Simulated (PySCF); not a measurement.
Isomers C₈H₉F:

A. `C=C1C[C@H](F)C(=C)C1=C`
B. `C1=CC=C([C@@H](C)F)C=C1`
C. 1-ethyl-4-fluorobenzene (c1cc(CC)ccc1F)
D. `InChI=1S/C8H9F/c1-7-2-4-8(6-9)5-3-7/h2-5H,6H2,1H3`

Spectrum 1. 13C{1H} NMR (computed): δ 142.0 (C), 141.4 (C), 134.4 (CH), 128.1 (CH), 86.9 (CH2), 23.9 (CH3).

Spectrum 2. 13C{1H} NMR (computed): δ 156.9 (C), 151.7 (C), 149.0 (C), 116.7 (CH2), 113.5 (CH2), 111.0 (CH2), 96.5 (CH), 43.1 (CH2).

Spectrum 3. 13C{1H} NMR (computed): δ 171.3 (C), 146.6 (C), 134.9 (CH), 121.5 (CH), 34.5 (CH2), 22.7 (CH3).

Spectrum 4. 13C{1H} NMR (computed): δ 150.4 (C), 134.0 (CH), 133.0 (CH), 129.7 (CH), 95.4 (CH), 29.5 (CH3).

How the numbers were obtained: shieldings: GIAO PBE0/pcSseg-1, geometry from GFN2-xTB, in PySCF 2.14.0 with density-fitted response routines (fast rotation and ring inversion assumed for equivalent nuclei, in vacuum, no relativistic terms, one computed conformer).

Scale: TMS for 13C (reference shieldings calculated alike). Splittings of carbon signals by F and P are missing where no couplings were computed. Shifts are as computed. Against solution values, carbons near 30 ppm lie about +3 ppm off and those near 130 ppm about +5 ppm. Of 1211 compounds with measured shifts, 218 miss one by over three times the rms of a fit or turn the order of signals round; such compounds aren't used in these exercises.

Which spectrum belongs to which compound?

Results:

1–D, 2–A, 3–C, 4–B.

- Spectrum 1 (D): 6 13C signals; δC 134.4 is an aromatic CH; δC 128.1 is an aromatic CH.
- Spectrum 2 (A): 8 13C signals; δC 156.9 is a fully substituted alkene carbon; δC 151.7 is a fully substituted alkene carbon.
- Spectrum 3 (C): 6 13C signals; δC 171.3 is an aromatic carbon bearing fluorine; δC 134.9 is an aromatic CH.
- Spectrum 4 (B): 6 13C signals; δC 134.0 is an aromatic CH; δC 133.0 is an aromatic CH.

Timing: 4 timed runs behind this (PBE0/pcSseg-1 NMR shielding; inputs of 18 atoms) took 34 s to 2.6 min of wall time each, on one thread of Intel Xeon at 2.5 GHz (where recorded). Some hosts were shared with other jobs, which can slow a run.
